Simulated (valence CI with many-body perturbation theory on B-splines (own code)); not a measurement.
# Which ion has this spectrum?

A relativistic CI+MBPT calculation for an atom or ion with 50 electrons gives these levels (cm⁻¹):

```csv
J,Parity,E,g
4,even,0.0,0.76
2,even,48655,0.86
5,even,125517,0.94
0,even,149566,
4,even,155085,0.95
1,even,165129,0.25
6,even,166836,0.97
7,even,176163,0.99
3,even,178615,0.96
2,even,181827,0.77
8,even,182167,1.00
3,even,187812,1.06
2,even,197848,1.33
5,even,216568,1.06
```

The energies are calculated, and their last digits are not significant.

Problem. Which is it?
A. Bk47+
B. Cf48+
C. Fm50+
D. Cm46+

Solution. A. Bk47+, ground level (4f5/2^4) J=4.

Run time: the run behind this took 2.9 min of wall time on one thread of Intel Xeon at 2.3 GHz. The host was shared with other jobs.
